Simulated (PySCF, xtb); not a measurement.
In(OH)(OMe)(NH2) (CH6InNO2), SMILES [O]([In]([NH2])[OH])C. The values are those of a single conformer.

Harmonic wavenumbers (cm⁻¹) from GFN2-xTB run with xtb at its own minimum, in rising order: 53, 69, 79, 103, 119, 134, 223, 265, 353, 415, 452, 667, 690, 706, 1032, 1124, 1131, 1400, 1456, 1462, 1468, 2894, 2910, 2925, 3343, 3380, 3648.

### Question
What does PySCF 2.14.0 with B3LYP-D3(BJ)/def2-SVP give at its own minimum? (Estimate from the structure and the level; the computed values follow.)

### Answer
29, 79, 87, 115, 146, 191, 230, 247, 477, 528, 587, 619, 794, 826, 1117, 1170, 1186, 1467, 1471, 1481, 1529, 2957, 3015, 3043, 3501, 3599, 3821. Paired by order, the mean absolute difference is 74 cm⁻¹ and the zero-point energies are 46.5 and 49.1 kcal/mol.
